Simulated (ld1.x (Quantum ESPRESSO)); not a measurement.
**Scattering properties, TM potential for astatine**

At (Z = 85), norm-conserving Troullier–Martins (Kleinman–Bylander form), made with ld1.x (Quantum ESPRESSO) 7.5 (LDA (PZ), scalar-relativistic). Core [Kr] 4d10 4f14 5s2, reference 5p6 5d10 6s1.75 6p5.25. Waves: 6s (bound): rc 1.85 bohr; 5p (bound): rc 1.40 bohr; 5d (bound): rc 1.50 bohr. Local part: the d channel. Core correction: none.

Occupied shells without a wave of their own: 6p. They enter only through the test configuration that unscreens the potential.

The phase is arctan(r·u′/u) with u = r·R(r), unwrapped; energies in Ry, scanned from -11 to 5 Ry. A pole is an energy at which the radial function vanishes at the test radius. The pseudo phase is shifted by a multiple of π to meet the all-electron one at the reference energy, and phase errors are pseudo minus all-electron; the curves can meet again beyond the range given. Levels narrower than the energy grid can be missing from the lists of poles.

Problem. For each channel, where are the poles, and over which energies does the pseudopotential scatter like the atom?

Solution.

```tsv
channel	radius (bohr)	reference energy (Ry)	poles, all-electron	poles, pseudo	unbroken range about the reference energy with phases within 0.05 rad	phase error 1 Ry above the reference energy (rad)
s	1.99	-1.46	2.04	-9.66, 1.82	-9.6 to 4.0	-0.003
p	1.99	-8.62	-8.54	-8.54	the whole range	+0.000
d	1.99	-2.95	-2.51	-2.51	below 2.4	-0.001
```

Note: ghost state, extra bound levels that the all-electron valence spectrum of the same l lacks: s at -131.4 eV. A true bound ghost makes a file unfit for plane-wave use.

Phases in the p channel:

```csv
E (Ry),all-electron,pseudo
-11.00,1.395,1.395
-10.76,1.391,1.391
-10.52,1.387,1.387
-10.28,1.382,1.382
-10.04,1.377,1.377
-9.80,1.369,1.369
-9.56,1.359,1.359
-9.32,1.343,1.343
-9.08,1.309,1.309
-8.84,1.171,1.171
-8.60,-1.465,-1.465
-8.36,-1.673,-1.673
-8.12,-1.713,-1.713
-7.88,-1.732,-1.732
-7.64,-1.745,-1.744
-7.40,-1.754,-1.754
-7.16,-1.762,-1.762
-6.92,-1.769,-1.769
-6.68,-1.776,-1.776
-6.44,-1.783,-1.783
-6.20,-1.790,-1.790
-5.96,-1.797,-1.797
-5.72,-1.804,-1.804
-5.48,-1.812,-1.812
-5.24,-1.820,-1.820
-5.00,-1.829,-1.828
-4.76,-1.838,-1.838
-4.52,-1.848,-1.848
-4.28,-1.859,-1.859
-4.04,-1.872,-1.872
-3.80,-1.885,-1.885
-3.56,-1.901,-1.901
-3.32,-1.918,-1.918
-3.08,-1.938,-1.938
-2.84,-1.961,-1.960
-2.60,-1.987,-1.987
-2.36,-2.018,-2.018
-2.12,-2.056,-2.055
-1.88,-2.101,-2.100
-1.64,-2.157,-2.156
-1.40,-2.229,-2.227
-1.16,-2.321,-2.319
-0.92,-2.443,-2.440
-0.68,-2.605,-2.601
-0.44,-2.819,-2.814
-0.20,-3.085,-3.079
0.04,-3.377,-3.371
0.28,-3.651,-3.645
0.52,-3.876,-3.871
0.76,-4.047,-4.044
1.00,-4.176,-4.174
1.24,-4.274,-4.272
1.48,-4.349,-4.348
1.72,-4.409,-4.408
1.96,-4.456,-4.456
2.20,-4.496,-4.495
2.44,-4.529,-4.529
2.68,-4.557,-4.557
2.92,-4.581,-4.581
3.16,-4.602,-4.602
3.40,-4.621,-4.621
3.64,-4.638,-4.638
3.88,-4.653,-4.654
4.12,-4.667,-4.668
4.36,-4.680,-4.680
4.60,-4.692,-4.692
4.84,-4.703,-4.704
```

Time and hardware: the calculation behind this took 7.7 s (wall time) on one thread (processor not recorded).
